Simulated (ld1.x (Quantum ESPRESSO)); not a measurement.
# What the settings do to the TM potential of Am

Base potential:

* Element: americium (Am)
* Generator: ld1.x (Quantum ESPRESSO) 7.5
* Type: norm-conserving Troullier–Martins (Kleinman–Bylander form)
* Functional: LDA (PZ)
* Relativity: scalar-relativistic
* Frozen core: [Rn]
* Valence charge: 9
* Reference configuration: 5f7 6d0 7s1 7p1
* Partial waves: 7p (bound): rc 4.20 bohr; 6d (bound, empty): rc 3.90 bohr; 5f (bound): rc 1.45 bohr; 7s (bound): rc 3.30 bohr
* Local potential: the s channel
* Core correction: Bessel-smoothed model core inside 0.70 bohr

Cutoffs, loose and tight: the cutoffs (Ry, on a coarse ladder) from which the occupation-weighted sum of valence levels, in a spherical-Bessel basis at the reference potential, stays within 10 and 1 mRy of its value at 400 Ry. They do not see the model core or the augmentation charge, which bear on the density cutoff. Test errors are all-electron minus pseudo excitation energies from the reference, over the configurations 5f7 6d0 7s2 7p0; 5f7 6d0 7s1 7p0; 5f7 6d0 7s0 7p0; 5f5 6d0 7s0 7p0; 5f8 6d0 7s0 7p0; 5f7 6d0 7s1.5 7p0; 5f7 6d0.5 7s1.5 7p0 (two spin-polarised tests are not counted in the largest error). A dash means not determined; rows that change the core or the reference have their own tests. The largest error is taken over the tests solved by every variant that gives reliable tests at all: 5f5 6d0 7s0 7p0; 5f7 6d0 7s0 7p0; 5f7 6d0.5 7s1.5 7p0.

| change | outcome | cutoff, loose | cutoff, tight | bound ghosts | largest test error (meV) |
| --- | --- | --- | --- | --- | --- |
| base | generated | 120 Ry | 140 Ry | none | -4719 |
| wave 5f (bound): rc 1.45 bohr becomes 5f (bound): rc 0.98 bohr | generated | 200 Ry | 230 Ry | none | -4769 |
| wave 5f (bound): rc 1.45 bohr becomes 5f (bound): rc 1.14 bohr | failed: run_pseudo: Errors in PS-KS equation | – | – | – | – |
| wave 5f (bound): rc 1.45 bohr becomes 5f (bound): rc 1.28 bohr | generated | 140 Ry | 160 Ry | none | -4757 |
| wave 5f (bound): rc 1.45 bohr becomes 5f (bound): rc 1.46 bohr | generated | 120 Ry | 140 Ry | none | -4719 |
| wave 5f (bound): rc 1.45 bohr becomes 5f (bound): rc 1.64 bohr | failed: run_pseudo: Errors in PS-KS equation | – | – | – | – |
| wave 5f (bound): rc 1.45 bohr becomes 5f (bound): rc 1.82 bohr | generated | 100 Ry | 120 Ry | none | -4499 |
| wave 5f (bound): rc 1.45 bohr becomes 5f (bound): rc 1.96 bohr | generated | 90 Ry | 120 Ry | none | -4350 |
| wave 5f (bound): rc 1.45 bohr becomes 5f (bound): rc 2.14 bohr | generated | 80 Ry | 110 Ry | none | -4064 |

Reading the sweep of the f radius (base included, trends over the rows without a ghost): The loose cutoff falls from 200 Ry at 0.98 to 80 Ry at 2.14 bohr. A larger radius leaves more room for a smooth pseudo-wave, so fewer plane waves are needed; a smaller one forces it to follow the all-electron wave where it bends sharply. The generation fails at 1.14, 1.64 bohr.

Run times: 9 timed runs behind this (2 unconverged or failed) lasted 0.58 to 3.4 s of wall time each (median 3.1 s), on one thread (processor not recorded).
